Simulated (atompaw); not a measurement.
How hard is this Co (Z = 27) PAW (atompaw) potential?

cobalt (Co), PAW, made with atompaw 4.2.0.5 (PBE, scalar-relativistic). Core [Ne], reference 3s2 3p6 3d7 4s1.75 4p0 (charge +0.25). Waves: 3s (bound): rc 1.20 bohr; 4s (bound): rc 1.25 bohr; 3p (bound): rc 1.00 bohr; 4p (bound, empty): rc 1.25 bohr; 3d (bound): rc 1.25 bohr; 3d channel at 0.15 Ry: rc 1.25 bohr. Local part: bessel scheme, radius 1.20 bohr. Core correction: smooth core density matched at 1.15 bohr. Augmentation charge: sinc compensation charge, radius 0.95 bohr; PAW radius 1.25 bohr; waves and projectors: custom rrkj gramschmidtortho.

The pseudo-atom Hamiltonian at the reference potential is diagonalised in spherical Bessel functions j_l(qr) that vanish at 20 bohr, with q² up to the cutoff. All-electron valence levels (Ry): 3s -7.6774, 4s -0.5288, 3p -4.9752, 4p -0.1978, 3d -0.7531.

Q: How do the lowest levels (Ry) of each channel move with the cutoff, and are there ghosts?

A:

| cutoff (Ry) | s #1 | s #2 | p #1 | p #2 | p #3 | d #1 | f #1 | f #2 | Σ f·Δε (mRy) |
| --- | --- | --- | --- | --- | --- | --- | --- | --- | --- |
| 8 | -6.6120 | -0.3917 | -2.3561 | -0.0984 | 0.0253 | 0.0080 | 0.0741 | 0.1910 | 23414.0 |
| 15 | -7.4005 | -0.4622 | -3.9234 | -0.1417 | 0.0129 | 0.0053 | 0.0741 | 0.1910 | 12290.5 |
| 30 | -7.6636 | -0.5070 | -4.7291 | -0.1707 | 0.0068 | -0.1216 | 0.0741 | 0.1910 | 5963.4 |
| 45 | -7.6767 | -0.5238 | -4.8971 | -0.1841 | 0.0043 | -0.6482 | 0.0741 | 0.1910 | 1214.2 |
| 60 | -7.6770 | -0.5284 | -4.9548 | -0.1932 | 0.0026 | -0.7485 | 0.0741 | 0.1910 | 157.1 |
| 90 | -7.6774 | -0.5287 | -4.9744 | -0.1977 | 0.0019 | -0.7523 | 0.0741 | 0.1910 | 11.1 |
| 140 | -7.6774 | -0.5288 | -4.9752 | -0.1978 | 0.0019 | -0.7530 | 0.0741 | 0.1910 | 1.7 |
| 200 | -7.6774 | -0.5288 | -4.9753 | -0.1978 | 0.0019 | -0.7531 | 0.0741 | 0.1910 | 0.5 |
| 400 | -7.6774 | -0.5288 | -4.9753 | -0.1978 | 0.0019 | -0.7531 | 0.0741 | 0.1910 | 0.0 |

Result: no extra level below or beside the all-electron valence levels (s, p, d, f tested); 10 mRy is reached at 100 Ry and 1 mRy at 160 Ry.

The atompaw run behind this took 8.3 s of wall time on one thread (processor not recorded).
